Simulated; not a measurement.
Input (PBE0/def2-TZVP):

Input:
```yaml
crystal:
  periodic: [false, false, false]
  atoms:
    - {symbol: C, position_ang: [-1.94808577, 0.30992349, 0.25039090]}
    - {symbol: C, position_ang: [-1.60833114, -1.01390783, 0.29982029]}
    - {symbol: O, position_ang: [-0.28205442, -1.19551479, 0.12719660]}
    - {symbol: C, position_ang: [0.28839434, 0.05583041, -0.04452519]}
    - {symbol: C, position_ang: [-0.72164795, 0.96129621, 0.03069121]}
    - {symbol: C, position_ang: [1.72299767, 0.11043983, -0.24965494]}
    - {symbol: O, position_ang: [2.34567803, 1.13485397, -0.41206110]}
    - {symbol: H, position_ang: [-2.93176031, 0.73223706, 0.35733477]}
    - {symbol: H, position_ang: [-2.19178052, -1.90678239, 0.44708210]}
    - {symbol: H, position_ang: [2.21458903, -0.88166084, -0.24583456]}
basis:
  gaussian:
    orbitals: def2-TZVP
hamiltonian:
  xc: {name: PBE0}
magnetization: {spin_polarized: true, initial_magnetization: 1}
```

Output:

```
Functional definition: PBE0
integrals: 0.16 GiB planned
1334 factors; their error is unknown
mean field: 1.94 GiB planned
mean field evaluation 1: about -9310.5699 eV, gradient 4.0e1 eV
mean field evaluation 2: about -9305.3930 eV, gradient 5.5e1 eV
mean field evaluation 4: about -9317.0635 eV, gradient 3.1e0 eV
mean field evaluation 8: about -9317.1045 eV, gradient 2.4e-1 eV
mean field evaluation 16: about -9317.1186 eV, gradient 3.0e-3 eV
mean field -9317.11864075 eV, -342.3977946778 hartree, gradient 6.9e-5 eV, S^2 0.764192; 0 other end points of the search recorded, 0 dependent functions left out
reference -9317.11866939 eV, -342.3977957302 hartree; 25, 24 occupied and 210, 211 virtual orbitals, 1334 factors
Total energy: -9317.11866939 eV, -342.3977957302 hartree
```

It need not be the lowest isomer of its formula.
